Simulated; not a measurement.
Reactions of C₂H₅BSe, SMILES `CBC=[Se]`.

Program: an electronic-structure code. Geometries: PBE0-D4/def2-TZVP. ΔE: electronic, gas phase. CBS: MP2 limit from def2 TZ/QZ plus the TZ coupled-cluster correction, frozen cores. This one scheme is used for every species. DFT in def2-TZVPP. For Se outer-core shells are correlated without core-valence functions, which leaves a few kJ/mol of doubt a bond. Scalar relativity is left out up to krypton. One conformer a species, not always the lowest.

```
                                               reaction  CCSD(T)/CBS(def2) (kcal/mol)
      `CBC=[Se]` + `NC[SiH3]` → `CBNC[SiH3]` + `C=[Se]`                         -28.5
                    `CBC=[Se]` + H₂S → `SC=[Se]` + `BC`                           9.2
`CBC=[Se]` + `CB(F)[SiH3]` → `CBB(C)[SiH3]` + `FC=[Se]`                          55.8
                    `CBC=[Se]` + H–F → `CBF` + `C=[Se]`                             ?
  `CBC=[Se]` + `O[SiH](O)F` → `CBO[SiH](O)F` + `C=[Se]`                             ?
                    `CBC=[Se]` + CH₄ → `CC=[Se]` + `BC`                          14.0
```

(1) Fill in the missing values. (An estimate is asked.)

Largest T1 diagnostic: 0.018, for `CBC=[Se]`.

## Answers

(1) The program gave: `CBC=[Se]` + H–F → `CBF` + `C=[Se]`: -27.9 kcal/mol; `CBC=[Se]` + `O[SiH](O)F` → `CBO[SiH](O)F` + `C=[Se]`: -25.8 kcal/mol.

Wall times of runs on species here (2 to 15 atoms): PBE0-D4/def2-TZVPP single point (16 runs), 0.15 to 6.5 s each; PBE0-D4/def2-TZVP vibrational analysis (13 runs), 1.2 s to 5 min each. They ran on 2 to 4 threads of various AMD EPYC, Arm Neoverse and Intel Xeon processors (where recorded). Some hosts were shared, and the program was a development build.
